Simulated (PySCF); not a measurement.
Mean harmonic wavenumber (cm⁻¹) of eight boron compounds: PBE-D3(BJ) beside PBE0-D3(BJ), computed with PySCF for isolated molecules in the bases named; differences from unrounded values. The eight are the first of their class met in an unordered collection, after screening for sound electronic states; none was chosen by its value. Each level has its own optimised geometry.

```tsv
molecule	basis	PBE0-D3(BJ)	PBE-D3(BJ)	difference
C2H4BF2N, SMILES C(/B(F)N)=C/F	def2-SVP	1283	1238	-45
C₂H₆BClO, SMILES CCB(O)Cl	def2-SVP	1404	1359	-45
B(F)(OH)(OEt) (C₂H₆BFO₂), SMILES CCOB(O)F	def2-SVP	1378	1331	-47
B(Cl)(Me)(NCO) (C2H3BClNO), SMILES CB(Cl)N=C=O	def2-SVP	1173	1132	-40
B(H)(F)2(HOMe) (CH5BF2O), SMILES CO.FBF (of its parts, which are bonded in the computed structure), neutral, multiplicity 1	def2-SVP	1350	1300	-49
B(H)2(Me)(HOMe) (C2H9BO), SMILES BC.CO (of its parts, which are bonded in the computed structure), neutral, multiplicity 1	def2-SVP	1506	1456	-49
B(OH)(OMe)(NH2) (CH₆BNO₂), SMILES COB(N)O	def2-SVP	1445	1392	-52
C₂H₅BClN, SMILES C(=C)B(Cl)N	def2-SVP	1382	1336	-46
```

PBE-D3(BJ) lies below PBE0-D3(BJ) in 8 and above it in 0 of the eight; the mean signed difference is -47 and the largest -52 cm⁻¹.
